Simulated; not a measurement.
The numbers below are computed, except where a source is named.
Task: The hassium ion Hs+, [Rn] 5f14 6d5 7s2. Code: a radial shooting solver on a logarithmic mesh with Libxc functionals. Model: non-relativistic Kohn-Sham, PBE, spin-polarised, spherical densities, point nucleus. Every spin shell is full or empty, so the densities are truly spherical. Functionals are evaluated on that one density, not self-consistently. Rank these orbital-free kinetic functionals by their error against the exact value of the orbitals, and give that value: Thomas-Fermi, TF + vW, TF + vW/9, LC94, APBEK, revAPBEK, Perdew 92, Ernzerhof.

Result: Exact: 37552.5 hartree. From best to worst, with 100 (|E| - |E exact|)/|E exact| (equal figures are ties): LC94 +0.04, APBEK +0.06, revAPBEK +0.17, Ernzerhof -0.44, Perdew 92 -0.62, TF + vW/9 -0.62, Thomas-Fermi -4.18, TF + vW +27.81.

Run time: the calculation behind this needed 0.32 s of wall time on one thread (processor not recorded).
